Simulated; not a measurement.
A series at Sn: from `[CH3][Sn]([CH3])([CH3])[Cl]`, ligands are replaced one by one, each step taking up HCl and setting free CH₄; n counts the steps. PBE0-D4/def2-TZVP geometries.

| n | molecule | HOMO energy, ωB97M-V/def2-TZVPP (eV) |
| --- | --- | --- |
| 0 | `[CH3][Sn]([CH3])([CH3])[Cl]` | ? |
| 1 | `[CH3][Sn]([CH3])([Cl])[Cl]` | -10.48 |
| 2 | `[CH3][Sn]([Cl])([Cl])[Cl]` | -11.23 |
| 3 | `[Cl][Sn]([Cl])([Cl])[Cl]` | -12.05 |

Problem. By hand: fit a straight line y = ȳ + b (n − n̄) to the 3 given rows and predict n = 0.

Solution. n̄ = 2.000, ȳ = -11.253; Σ(n − n̄)(y − ȳ) = -1.570, Σ(n − n̄)² = 2.000, so b = -0.785 eV a step. Prediction: -11.253 + (-0.785) × (-2.000) = -9.68 eV.

Problem. By hand: compare with the computed value, -10.08 eV, and give the steps along the whole series.

Solution. The line misses by -0.40 eV (computed minus predicted). Steps: -0.40, -0.75, -0.82 eV.

The steps grow at each stage, from -0.40 to -0.82 eV, so the series is curved and an end member is harder to predict than an inner one. The highest orbital can change its character along such a series. The miss is 20.3 % of the series' range.

Wall-clock times of runs on species here: PBE0-D4/def2-TZVP vibrational analysis (3 runs), 2.1 to 2.9 min each. They ran on 2 to 4 threads of AMD EPYC 7R13 or Intel Xeon Platinum 8488C, plus one NVIDIA H100 GPU for 2 of the runs. Shared hosts and GPUs; development build.
